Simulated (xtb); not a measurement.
Intended: C₃H₃ (SMILES [CH]1C=C1), doublet, geometry from GFN2-xTB, atoms displaced at random by about 0.06 Å a coordinate, GFN2-xTB in xtb 6.7.1.

xtb was given this input:
```
$ xtb mol.xyz --gfn 2 --chrg 0 --uhf 1 --opt --iterations 3 --json

# file mol.xyz
6

C     -0.05441549    -0.08284840     0.88712329
C      0.08329600    -0.64363017    -0.41169256
C      0.08541615     0.62372743    -0.43656576
H     -0.82278957    -0.06583575     1.62217226
H     -0.02451429    -1.57152875    -1.00823831
H     -0.04253929     1.66503855    -1.07252435
```

Output, abridged:

```
          :  -> wf. convergence          0.1000000E-03 e    :
          :  Broyden damping             0.4000000          :
          :  net charge                          0          :
          :  unpaired electrons                  1          :
          ...................................................

 iter      E             dE          RMSdq      gap      omega  full diag
   1     -7.8625332 -0.786253E+01  0.591E+00    2.57       0.0  T
   2     -7.8800151 -0.174819E-01  0.346E+00    1.46       1.0  T
   3     -7.8745852  0.542992E-02  0.203E+00    2.41       1.0  T

   *** convergence criteria cannot be satisfied within 3 iterations ***

         #    Occupation            Energy/Eh            Energy/eV
      -------------------------------------------------------------
         1        2.0000           -0.6544240             -17.8078
         2        2.0000           -0.5606150             -15.2551
         3        2.0000           -0.5495187             -14.9532
         4        2.0000           -0.5085898             -13.8394
         5        2.0000           -0.4647365             -12.6461
         6        2.0000           -0.4500943             -12.2477
         7        2.0000           -0.4176233             -11.3641
         8        1.0000           -0.2955323              -8.0418 (HOMO)
ERROR STOP

Error termination. Backtrace:
         9                         -0.2070246              -5.6334 (LUMO)
        10                         -0.0692026              -1.8831
        11                          0.0445839               1.2132
        12                          0.0860907               2.3426
        13                          0.2013718               5.4796
       ...                                ...                  ...
        15                          0.9118299              24.8122
      -------------------------------------------------------------
                  HL-Gap            0.0885077 Eh            2.4084 eV
             Fermi-level           -0.3039282 Eh           -8.2703 eV

########################################################################
[ERROR] Program stopped due to fatal error
-3- Single point calculation terminated
-2- xtb_calculator_singlepoint: Electronic structure method terminated
-1- scf: Self consistent charge iterator did not converge
########################################################################

abnormal termination of xtb
```

### Question
What went wrong, and how is it mended?

### Answer
--iterations 3 is too few SCF cycles. The run doesn't converge: `-1- scf: Self consistent charge iterator did not converge`. Mend: leave the default.
```diff
-$ xtb mol.xyz --gfn 2 --chrg 0 --uhf 1 --opt --iterations 3 --json
+$ xtb mol.xyz --gfn 2 --chrg 0 --uhf 1 --opt --json
```
The mended run converges to -7.75026 Eh.
